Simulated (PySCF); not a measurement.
A calculated (r2SCAN, PySCF 2.14, x2c-TZVPPall with one added diffuse shell each of s, p, d, f type, the spin-free X2C one-electron Hamiltonian (Gaussian nucleus)) atom or ion has these occupied shells.

| shell | electrons | orbital energy (eV) | rms radius, mean of both spins (bohr) |
| --- | --- | --- | --- |
| 1s | 2 | -95591.0 | 0.0172 |
| 2s | 2 | -17349.8 | 0.0695 |
| 2p | 6 | -14842.0 | 0.0644 |
| 3s | 2 | -4240.9 | 0.177 |
| 3p | 6 | -3522.7 | 0.181 |
| 3d | 10 | -2782.3 | 0.165 |
| 4s | 2 | -1000.7 | 0.386 |
| 4p | 6 | -762.98 | 0.412 |
| 4d | 10 | -485.92 | 0.436 |
| 4f | 14 | -188.56 | 0.455 |
| 5s | 2 | -181.38 | 0.838 |
| 5p | 6 | -112.51 | 0.949 |
| 5d | 10 | -32.842 | 1.21 |
| 6s | 2 | -12.504 | 2.13 |
| 6p | 6 | -0.248 | 3.09 |

(1) Name the element and its charge.

Answers

(1) At- (astatine, charge -1), in [Rn], closed-shell 1S.
